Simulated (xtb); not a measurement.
Relaxation of [GaHCl]+ (start shape: linear). Method: GFN2-xTB in xtb 6.7.1.

```bash
xtb start.xyz --gfn 2 --chrg 1 --uhf 0 --ohess vtight --cycles 600 --iterations 500
```

```xyz
3

Ga     0.074351     0.157606     0.165893
H      0.554946     1.176346     1.238201
Cl    -0.629297    -1.333952    -1.404095
```

Output:

```
   -------------------------------------------------
          |                Calculation Setup                |
           -------------------------------------------------

          program call               : xtb start.xyz --gfn 2 --chrg 1 --uhf 0 --ohess vtight --cycles 600 --iterations 500
          coordinate file            : start.xyz


           -------------------------------------------------
          |                 G F N 2 - x T B                 |
           -------------------------------------------------

        Reference                      10.1021/acs.jctc.8b01176
      * Hamiltonian:
        H0-scaling (s, p, d)           1.850000    2.230000    2.230000
        zeta-weighting                 0.500000
      * Dispersion:
        s8                             2.700000
        a1                             0.520000
        a2                             5.000000
        s9                             5.000000
      * Repulsion:
        kExp                           1.500000    1.000000
        rExp                           1.000000
      * Coulomb:
        alpha                          2.000000
        third order                    shell-resolved
        anisotropic                    true
        a3                             3.000000
        a5                             4.000000
        cn-shift                       1.200000
        cn-exp                         4.000000
        max-rad                        5.000000


          ...................................................
          :                      SETUP                      :
          :.................................................:
          :  # basis functions                  21          :
          :  # atomic orbitals                  19          :
          :  # shells                            7          :
          :  # electrons                        10          :
          :  max. iterations                   500          :
          :  Hamiltonian                  GFN2-xTB          :
          :  restarted?                      false          :
          :  GBSA solvation                  false          :
          :  PC potential                    false          :
          :  electronic temp.          300.0000000     K    :
          :  accuracy                    1.0000000          :
          :  -> integral cutoff          0.2500000E+02      :
          :  -> integral neglect         0.1000000E-07      :
          :  -> SCF convergence          0.1000000E-05 Eh   :
          :  -> wf. convergence          0.1000000E-03 e    :
          :  Broyden damping             0.4000000          :
          :  net charge                          1          :
          :  unpaired electrons                  0          :
          ...................................................

 iter      E             dE          RMSdq      gap      omega  full diag
   1     -5.8204318 -0.582043E+01  0.331E+01    2.49       0.0  T
   2     -5.8236384 -0.320661E-02  0.201E+01    2.68       1.0  T
   3     -5.8225203  0.111807E-02  0.321E+00    2.54       1.0  T
   4     -5.8247656 -0.224527E-02  0.141E+00    2.81       1.0  T
   5     -5.8251175 -0.351869E-03  0.456E-01    2.76       1.0  T
   6     -5.8252062 -0.887395E-04  0.248E-01    2.76       1.0  T
   7     -5.8252817 -0.754928E-04  0.161E-01    2.80       1.0  T
   8     -5.8252860 -0.433413E-05  0.358E-02    2.80       1.6  T
   9     -5.8252862 -0.150324E-06  0.510E-03    2.80      11.3  T
  10     -5.8252862 -0.179807E-07  0.355E-04    2.80     162.8  T
  11     -5.8252862 -0.147349E-11  0.192E-04    2.80     300.6  T

   *** convergence criteria satisfied after 11 iterations ***

         #    Occupation            Energy/Eh            Energy/eV
      -------------------------------------------------------------
         1        2.0000           -1.2499253             -34.0122
         2        2.0000           -0.8085327             -22.0013
         3        2.0000           -0.6778804             -18.4461
         4        2.0000           -0.6576456             -17.8954
         5        2.0000           -0.6576456             -17.8954 (HOMO)
         6                         -0.5548202             -15.0974 (LUMO)
         7                         -0.4147999             -11.2873
         8                         -0.4147999             -11.2873
         9                         -0.2757326              -7.5031
        10                         -0.2757326              -7.5031
       ...                                ...                  ...
        19                          0.9774111              26.5967
      -------------------------------------------------------------
                  HL-Gap            0.1028253 Eh            2.7980 eV
             Fermi-level           -0.6062329 Eh          -16.4964 eV


         :::::::::::::::::::::::::::::::::::::::::::::::::::::
[...]
         3        2.0000           -0.6881336             -18.7251
         4        2.0000           -0.6785052             -18.4631
         5        2.0000           -0.6785052             -18.4631 (HOMO)
         6                         -0.5437521             -14.7962 (LUMO)
         7                         -0.4102001             -11.1621
         8                         -0.4102001             -11.1621
         9                         -0.2815766              -7.6621
        10                         -0.2815766              -7.6621
        11                         -0.2167035              -5.8968
        12                         -0.2167035              -5.8968
        13                         -0.2127582              -5.7894
        14                         -0.2106797              -5.7329
        15                         -0.2106797              -5.7329
        16                         -0.1757350              -4.7820
       ...                                ...                  ...
        19                          1.1108910              30.2289
      -------------------------------------------------------------
                  HL-Gap            0.1347530 Eh            3.6668 eV
             Fermi-level           -0.6111287 Eh          -16.6297 eV

     #   Z          covCN         q      C6AA      α(0)
     1  31 Ga       1.691     0.506   208.043    32.476
     2   1 H        0.897     0.241     0.914     1.496
     3  17 Cl       0.794     0.253    91.825    14.659

 Mol. C6AA /au·bohr⁶  :        607.229775
 Mol. C8AA /au·bohr⁸  :      46542.471642
 Mol. α(0) /au        :         48.630712


Wiberg/Mayer (AO) data.
largest (>0.10) Wiberg bond orders for each atom

 ---------------------------------------------------------------------------
     #   Z sym  total        # sym  WBO       # sym  WBO       # sym  WBO
 ---------------------------------------------------------------------------
     1  31 Ga   2.257 --     3 Cl   1.595     2 H    0.662
     2   1 H    0.942 --     1 Ga   0.662     3 Cl   0.280
Molecule has the following symmetry elements: (Cinf) (sigma)
It seems to be the Cinfv point group
     3  17 Cl   1.875 --     1 Ga   1.595     2 H    0.280
 ---------------------------------------------------------------------------

Topologies differ in total number of bonds
Writing topology from bond orders to xtbtopo.mol

molecular dipole:
                 x           y           z       tot (Debye)
 q only:        0.012       0.026       0.028
   full:        0.036       0.077       0.081       0.299
molecular quadrupole (traceless):
                xx          xy          yy          xz          yz          zz
 q only:       -2.109       1.795       0.849       1.890       4.006       1.260
  q+dip:       -3.518       2.994       1.416       3.151       6.680       2.101
   full:       -1.431       1.218       0.576       1.282       2.718       0.855

           -------------------------------------------------
          |                Geometry Summary                 |
           -------------------------------------------------

      molecular mass/u    :      106.1839444
   center of mass at/Å    :       -0.1582944      -0.3355388      -0.3531817
  moments of inertia/u·Å² :        0.4748068E-11   0.1050807E+03   0.1050807E+03
rotational constants/cm⁻¹ :        0.3550419E+13   0.1604256E+00   0.1604256E+00

 * 2 selected distances

     #   Z          #   Z                                           value/Å
     1  31 Ga       2   1 H                                       1.5782407 (min)
     1  31 Ga       3  17 Cl                                      2.0619254 (max)

 * 2 distinct bonds (by element types)

   Z      Z             #   av. dist./Å        max./Å        min./Å
   1 H   31 Ga          1     1.5782407     1.5782407     1.5782407
  17 Cl  31 Ga          1     2.0619254     2.0619254     2.0619254

           -------------------------------------------------
          |               Frequency Printout                |
           -------------------------------------------------
 vibrational frequencies (cm⁻¹)
eigval :        0.00     0.00     0.00     0.00     0.00   403.84
eigval :      428.70   428.74  1500.45
 reduced masses (amu)
   1: 52.92   2: 50.57   3: 57.62   4: 51.18   5: 48.79   6: 46.42   7:  4.46   8:  4.46
   9:  2.13
 IR intensities (km·mol⁻¹)
   1:  7.43   2:  6.55   3:  9.22   4:  5.69   5:  4.74   6:  8.03   7:  0.86   8:  0.76
   9: 48.30
 Raman intensities (Ä⁴*amu⁻¹)
   1:  0.00   2:  0.00   3:  0.00   4:  0.00   5:  0.00   6:  0.00   7:  0.00   8:  0.00
   9:  0.00
 output can be read by thermo (or use thermo option).
 writing <g98.out> molden fake output.
 recommended (thermochemical) frequency scaling factor: 1.0
           -------------------------------------------------
          |             Thermodynamic Functions             |
           -------------------------------------------------

cin symmetry found (for desy threshold:  0.10E+00) used in thermo

          ...................................................
          :                      SETUP                      :
          :.................................................:
          :  # frequencies                           4      :
          :  # imaginary freq.                       0      :
          :  linear?                              true      :
          :  only rotor calc.                    false      :
          :  symmetry                              cin      :
          :  rotational number                       1      :
          :  scaling factor                  1.0000000      :
          :  rotor cutoff                   50.0000000 cm⁻¹ :
          :  imag. cutoff                  -20.0000000 cm⁻¹ :
          :.................................................:

    mode    ω/cm⁻¹     T·S(HO)/kcal·mol⁻¹    T·S(FR)/kcal·mol⁻¹   T·S(vib)
   ------------------------------------------------------------------------
   ------------------------------------------------------------------------

   temp. (K)  partition function   enthalpy   heat capacity  entropy
                                   cal/mol     cal/K/mol   cal/K/mol   J/K/mol
 298.15  VIB   1.53                  549.366      4.352      2.686
         ROT  0.129E+04              592.502      1.987     16.223
         INT  0.197E+04             1141.868      6.339     18.910
         TR   0.106E+28             1481.254      4.968     39.879
         TOT                        2623.1218    11.3073    58.7887   245.9719

       T/K    H(0)-H(T)+PV         H(T)/Eh          T*S/Eh         G(T)/Eh
   ------------------------------------------------------------------------
    298.15    0.418021E-02    0.104719E-01    0.279324E-01   -0.174605E-01
   ------------------------------------------------------------------------

         :::::::::::::::::::::::::::::::::::::::::::::::::::::
         ::                  THERMODYNAMIC                  ::
         :::::::::::::::::::::::::::::::::::::::::::::::::::::
         :: total free energy          -5.846757422141 Eh   ::
         ::.................................................::
         :: total energy               -5.829296906671 Eh   ::
         :: zero point energy           0.006291675517 Eh   ::
         :: G(RRHO) w/o ZPVE           -0.023752190987 Eh   ::
         :: G(RRHO) contrib.           -0.017460515470 Eh   ::
         :::::::::::::::::::::::::::::::::::::::::::::::::::::

optimized geometry written to: xtbopt.xyz


           -------------------------------------------------
          | TOTAL ENERGY               -5.829296906671 Eh   |
          | TOTAL ENTHALPY             -5.818825020502 Eh   |
          | TOTAL FREE ENERGY          -5.846757422141 Eh   |
          | GRADIENT NORM               0.000009508421 Eh/α |
          | HOMO-LUMO GAP               3.666816880637 eV   |
           -------------------------------------------------
```

Outcome: the intended bonds are there, in a shape that is linear; minimum. Bonds are judged by distance (1.2 times the sum of covalent radii, 1.32 for bridging hydrogen, 1.5 where pieces are held stiffly; atoms across a flat four-ring of two O, N, S or halogen bridges, and doubly bridged s-block atoms, are not joined).
